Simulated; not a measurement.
Reactions of C$_{2}$H$_{7}$ISi, SMILES `CC[SiH2]I`.

Isolated molecules relaxed with PBE0-D4/def2-TZVP; ΔE leaves out vibrations. CCSD(T)/CBS adds triple-zeta CCSD(T) − MP2 to the extrapolated MP2 energy (def2 sets, frozen cores). This one scheme is used for every species. DFT in def2-TZVPP. B3LYP here is the variant with VWN-RPA as its local correlation; programs differ in this. Elements past krypton have def2 core potentials. For Br, I outer-core shells are correlated without core-valence functions, which leaves a few kJ/mol of doubt a bond. Scalar relativity is left out up to krypton. One conformer a species, not always the lowest.

```json
{"reaction": "`CC[SiH2]I` → `[SiH3]I` + `C=C`", "B3LYP-D4 (kJ/mol)": "139", "CCSD/CBS(def2) (kJ/mol)": "145", "MP2/CBS(def2) (kJ/mol)": "161", "CCSD(T)/CBS(def2) (kJ/mol)": "147"}
{"reaction": "`CC[SiH2]I` + HBr → `CC[SiH2]Br` + HI", "B3LYP-D4 (kJ/mol)": "-9", "CCSD/CBS(def2) (kJ/mol)": "-7", "MP2/CBS(def2) (kJ/mol)": "-3", "CCSD(T)/CBS(def2) (kJ/mol)": "-6"}
{"reaction": "`CC[SiH2]I` → HI + `CC[SiH]`", "B3LYP-D4 (kJ/mol)": "318", "CCSD/CBS(def2) (kJ/mol)": "328", "MP2/CBS(def2) (kJ/mol)": "358", "CCSD(T)/CBS(def2) (kJ/mol)": "330"}
{"reaction": "`CC[SiH2]I` → `CCI` + `[SiH2]`", "B3LYP-D4 (kJ/mol)": "349", "CCSD/CBS(def2) (kJ/mol)": "354", "MP2/CBS(def2) (kJ/mol)": "383", "CCSD(T)/CBS(def2) (kJ/mol)": "357"}
{"reaction": "`CC[SiH2]I` + H₂ → `[SiH3]I` + `CC`", "B3LYP-D4 (kJ/mol)": "-23", "CCSD/CBS(def2) (kJ/mol)": "-24", "MP2/CBS(def2) (kJ/mol)": "-11", "CCSD(T)/CBS(def2) (kJ/mol)": "-19"}
{"reaction": "`CC[SiH2]I` + CH₃SH → `CS[SiH2]I` + `CC`", "B3LYP-D4 (kJ/mol)": "-69", "CCSD/CBS(def2) (kJ/mol)": "-65", "MP2/CBS(def2) (kJ/mol)": "-72", "CCSD(T)/CBS(def2) (kJ/mol)": "-67"}
{"reaction": "`CC[SiH2]I` + HCl → `Cl[SiH2]I` + `CC`", "B3LYP-D4 (kJ/mol)": "-97", "CCSD/CBS(def2) (kJ/mol)": "-94", "MP2/CBS(def2) (kJ/mol)": "-97", "CCSD(T)/CBS(def2) (kJ/mol)": "-93"}
{"reaction": "`CC[SiH2]I` + SiH₄ → `[SiH3]C[SiH2]I` + CH₄", "B3LYP-D4 (kJ/mol)": "-60", "CCSD/CBS(def2) (kJ/mol)": "-60", "MP2/CBS(def2) (kJ/mol)": "-65", "CCSD(T)/CBS(def2) (kJ/mol)": "-61"}
{"reaction": "`CC[SiH2]I` + H–F → `F[SiH2]I` + `CC`", "B3LYP-D4 (kJ/mol)": "-138", "CCSD/CBS(def2) (kJ/mol)": "-132", "MP2/CBS(def2) (kJ/mol)": "-127", "CCSD(T)/CBS(def2) (kJ/mol)": "-129"}
{"reaction": "`CC[SiH2]I` + H–F → `CC[SiH2]F` + HI", "B3LYP-D4 (kJ/mol)": "-51", "CCSD/CBS(def2) (kJ/mol)": "-43", "MP2/CBS(def2) (kJ/mol)": "-29", "CCSD(T)/CBS(def2) (kJ/mol)": "-39"}
```

Largest T1 diagnostic: 0.014, for `[SiH2]`.

Wall times of runs on species here (2 to 11 atoms): PBE0-D4/def2-TZVPP single point (21 runs), 0.05 to 4.1 s each on 2 to 4 threads; B3LYP-D4/def2-TZVPP single point (21 runs), 0.1 to 6.5 s each on 2 to 4 threads; PBE0-D4/def2-TZVP relaxation (21 runs), 0.15 to 30 s each on 2 to 4 threads, plus one NVIDIA H100 GPU for one of the runs; CCSD(T)/def2-TZVPP single point (21 runs), 0.1 s to 4.4 min each on 2 to 4 threads, plus one NVIDIA H100 GPU for one of the runs; PBE0-D4/def2-TZVP vibrational analysis (19 runs), 0.15 s to 2.2 min each on 2 to 4 threads, plus one NVIDIA H100 GPU for one of the runs. They ran on various AMD EPYC, Arm Neoverse and Intel Xeon processors (where recorded). Some hosts and some GPUs were shared, and the program was a development build.
